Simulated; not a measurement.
A set of 12 reactions (ligand exchange), with CCSD(T)/CBS values in kJ/mol:

```csv
reaction,ΔE
`[NH2][SbH][CH2]S` + CH₃OH → `C[O][SbH][NH2]` + CH₃SH,-40.9
`C=C[SiH](F)C#N` + HCl → `C=C[SiH](F)Cl` + `C#N`,-68.8
`C[N](C)[In]([Cl])[N](C)C` + HCl → `C[N](C)[In]([Cl])[Cl]` + `CNC`,-107.1
`C[Si](C)(C)[O][Sn]([F])([F])[F]` + PH₃ → `C[Si](C)(C)P` + `[OH][Sn]([F])([F])[F]`,104.8
`C[Si](F)(P)Cl` + NH₃ → `C[Si](N)(F)P` + HCl,38.1
`C[SiH2][O][GaH2]` + `OCF` → `C[SiH2]OCF` + `[OH][GaH2]`,15.4
`C[O][W]([OH])([F])([Cl])([Cl])[O]C` + H–F → `C[O][W]([F])([F])([Cl])([Cl])[O]C` + H₂O,-18.4
`[NH2][Zn][SiH2]F` + `BCS` → `BCS[SiH2]F` + `[NH2][ZnH]`,-54.9
`[SH][GaH][CH2][SbH2]` + `C=N` → `C=[N][SbH2]` + `[CH3][GaH][SH]`,15.3
`FB[SiH]1C[SiH2]1` + HCl → `Cl[SiH]1C[SiH2]1` + `BF`,-96.8
`FB[SiH]1C[SiH2]1` + H₂S → `S[SiH]1C[SiH2]1` + `BF`,-65.5
`O[Si](F)(F)Br` + `O[SiH](O)O` → `O[SiH](O)O[Si](O)(F)F` + HBr,-52.7
```

Calculated with an electronic-structure code (gas phase, PBE0-D4/def2-TZVP geometries, no zero-point term in ΔE). CCSD(T)/CBS adds triple-zeta CCSD(T) − MP2 to the extrapolated MP2 energy (def2 sets, frozen cores). This one scheme is used for every species. Functionals use def2-TZVPP. Elements past krypton have def2 core potentials. For Br, Ga, In, Sb, Sn, W outer-core shells are correlated without core-valence functions, which leaves a few kJ/mol of doubt a bond. Scalar relativity is left out up to krypton. Each species was taken in one conformer, which may not be the lowest.

Task: Give the mean, mean absolute and largest difference (level minus CCSD(T)/CBS, kJ/mol) for: PBE-D4, r2SCAN-D4, ωB97X-V, ωB97M-V, B2PLYP, PBE, PBE0, HF/def2-TZVPP, SCS-MP2/def2-TZVPP, CCSD/def2-TZVPP, HF/def2-QZVPP, HF/CBS(def2), MP2/CBS(def2), CCSD/CBS(def2). (Estimate.)

Result: The calculation gave: 
```csv
level,mean,mean absolute,largest
PBE-D4,0.3,8.9,-22.2
r2SCAN-D4,-2.7,6.0,-12.0
ωB97X-V,-3.5,3.8,-10.6
ωB97M-V,-3.2,3.5,-10.8
B2PLYP,-3.5,4.0,-12.8
PBE,-0.6,11.4,-24.1
PBE0,-1.5,7.5,-18.0
HF/def2-TZVPP,-8.8,13.0,-42.9
SCS-MP2/def2-TZVPP,-2.1,3.6,-8.2
CCSD/def2-TZVPP,-0.6,2.8,-7.2
HF/def2-QZVPP,-9.3,13.9,-42.3
HF/CBS(def2),-9.4,14.0,-42.3
MP2/CBS(def2),-1.2,4.7,-10.7
CCSD/CBS(def2),-0.8,1.8,-5.2
```

The largest T1 diagnostic in the set is 0.021, for `C[O][W]([OH])([F])([Cl])([Cl])[O]C` (customary mark 0.02).

CCSD(T)/CBS is a level of theory with its own doubt, and the functionals carry their triple-zeta basis error, so these figures describe this set and don't rank the functionals.

Wall-clock times of runs on species here (2 to 20 atoms): PBE-D4/def2-TZVPP single point (43 runs), 0.2 to 5.5 s each on 2 to 4 threads, plus one NVIDIA H100 GPU for 6 of the runs; B97M-V/def2-TZVPP single point (40 runs), 0.45 to 16 s each on 2 to 4 threads, plus one NVIDIA H100 GPU for 5 of the runs; MP2/def2-QZVPP single point (28 runs), 4.2 to 38 s each on 2 to 4 threads, plus one NVIDIA H100 GPU for 6 of the runs; PBE0-D4/def2-TZVP vibrational analysis (38 runs), 0.8 s to 4.4 min each on 2 to 4 threads, plus one NVIDIA H100 GPU for 3 of the runs. They ran on various AMD EPYC, Arm Neoverse and Intel Xeon processors (where recorded). Some hosts and some GPUs were shared, so the times are rough. The program was a development build.
